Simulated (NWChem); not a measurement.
System: CH4O2Si; SMILES O=C[SiH2]O

```xyz
8

O     -0.5526     1.7092     0.0000
C      0.5415     1.1629     0.0000
Si     0.5364    -0.7703     0.0000
O     -1.0858    -1.1050     0.0000
H      1.4620     1.7913     0.0000
H      1.2358    -1.2756    -1.2106
H      1.2358    -1.2756     1.2106
H     -1.5847    -0.2660     0.0000
```
Atoms are numbered in this order, from 1.

Computed with NWChem. Coordinates come from a B3LYP/6-31G* (spherical d) optimisation. Hybrids' shares of exact exchange are those that their runs print; pure functionals count as 0. The functionals differ in more than this share.

```
row                     share of exact exchange  orbital gap (eV)
----------------------  -----------------------  ----------------
PBE/def2-TZVP                              0.00              2.93
BLYP/def2-TZVP                             0.00              2.99
B3LYP/def2-TZVP                            0.20              5.10
PW6B95/def2-TZVP                           0.28          withheld
Hartree-Fock/def2-TZVP                     1.00             13.53
```

Task: Fit a straight line of the last column on the one before it, predict the withheld value, and compare with the run.

Result: 
1. Means of the 4 shown rows: x = 0.300, y = 6.137. Slope Σ(x − x̄)(y − ȳ)/Σ(x − x̄)² = 7.185/0.6800 = 10.57; intercept 2.966.
2. The shown rows scatter about the line by 0.024 (root mean square); the largest residual is -0.04, at PBE/def2-TZVP.
3. At x = 0.28 (PW6B95/def2-TZVP; inside the shown range) the line gives 5.93.
4. The run gives 5.81, -0.12 from the line, 5.0 times the scatter.
